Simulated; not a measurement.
The numbers below are computed, except where a source is named.
Bh, 107 electrons, occupied as [Rn] 5f14 6d5 7s2 (the NIST ground configuration). Level of theory: scalar-relativistic Kohn-Sham, r2SCAN, spin-unpolarised, spherical densities, finite nucleus; meta-GGA in the generalised Kohn-Sham scheme; Fermi nuclear charge, rms radius 5.97 fm (estimated from 0.836 A^(1/3) + 0.57 fm); hard spherical wall at 1.5 bohr (a radial shooting solver on a logarithmic mesh with Libxc functionals).

Radial electron density D(r) = 4 pi r^2 rho(r):

r (bohr),D(r) (e/bohr)
0.0004682,21.82
0.0005322,25.42
0.0006048,29.53
0.0006874,34.20
0.0007813,39.48
0.000888,45.41
0.001009,52.05
0.001147,59.40
0.001304,67.48
0.001482,76.27
0.001684,85.72
0.001914,95.72
0.002175,106.1
0.002472,116.7
0.00281,127.2
0.003194,137.2
0.00363,146.3
0.004126,154.0
0.004689,160.0
0.005329,163.7
0.006057,164.8
0.006884,163.4
0.007824,159.5
0.008893,154.0
0.01011,147.8
0.01149,142.6
0.01306,140.0
0.01484,141.7
0.01686,148.9
0.01917,161.7
0.02178,178.7
0.02476,197.0
0.02837,213.2
0.03224,221.0
0.03664,218.9
0.04165,207.6
0.04733,191.8
0.0538,178.7
0.06114,175.4
0.06949,184.8
0.07898,202.3
0.08977,217.0
0.102,217.7
0.116,200.5
0.1318,173.1
0.1498,151.1
0.1702,146.5
0.1935,157.6
0.2199,169.0
0.2499,164.3
0.2841,139.6
0.3229,106.3
0.3669,80.64
0.4171,69.89
0.474,69.39
0.5387,69.55
0.6123,65.42
0.6959,58.23
0.7909,51.35
0.8989,46.99
1.022,44.04
1.161,35.40
1.32,14.91

D(r) has 5 maxima, at r = 0.00601, 0.0336, 0.0965, 0.229, 0.513 bohr, and minima at 0.0133, 0.0592, 0.165, 0.445 bohr, inside which lie 1.78, 10.57, 30.20, 63.55 electrons.

Timing: the run behind this needed 0.16 s of wall time on one thread of Intel Xeon Platinum 8375C. The host was shared with other jobs.
